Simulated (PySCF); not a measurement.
InP, triplet, geometry from GFN2-xTB (such geometries of metal compounds can be far from the true shape) (core potentials on In); PySCF with CASSCF(4,5)/def2-SVP.

A correct input:

PySCF was given this input:
```python
from pyscf import gto, scf, mcscf
import numpy

mol = gto.M(
    atom='''
In   -0.000000   -0.000000   -0.613897
P     0.000000    0.000000    2.005398
''',
    basis='def2-svp',
    ecp={'In': 'def2-svp'},
    charge=0,
    spin=2,
    verbose=4,
)

mf = scf.ROHF(mol)
mf.kernel()
mc = mcscf.CASSCF(mf, 5, 4)
mc.fix_spin_(ss=2.0)
mc.kernel()
occ = numpy.linalg.eigvalsh(mc.fcisolver.make_rdm1(mc.ci, mc.ncas, mc.nelecas))[::-1]
ss = mc.fcisolver.spin_square(mc.ci, mc.ncas, mc.nelecas)[0]
print('natural occupations', occ.round(4), ' <S^2>', round(ss, 4))
```

It converges to -529.84849 Eh.

Edit:
```diff
 mf.kernel()
-mc = mcscf.CASSCF(mf, 5, 4)
+mc = mcscf.CASSCF(mf, 5, 5)
 mc.fix_spin_(ss=2.0)
```

Task: Predict the outcome of the edited job.

Result: The active electrons leave an odd number for the core. The run stops with an error: `AssertionError`.

Edit:
```diff
 mc.fix_spin_(ss=2.0)
+mc.max_cycle_macro = 1
 mc.kernel()
```

Task: Predict the outcome of the edited job.

Result: max_cycle_macro is too small. The run doesn't converge: `1-step CASSCF not converged,   1 macro ( 21 JK   4 micro) steps`.
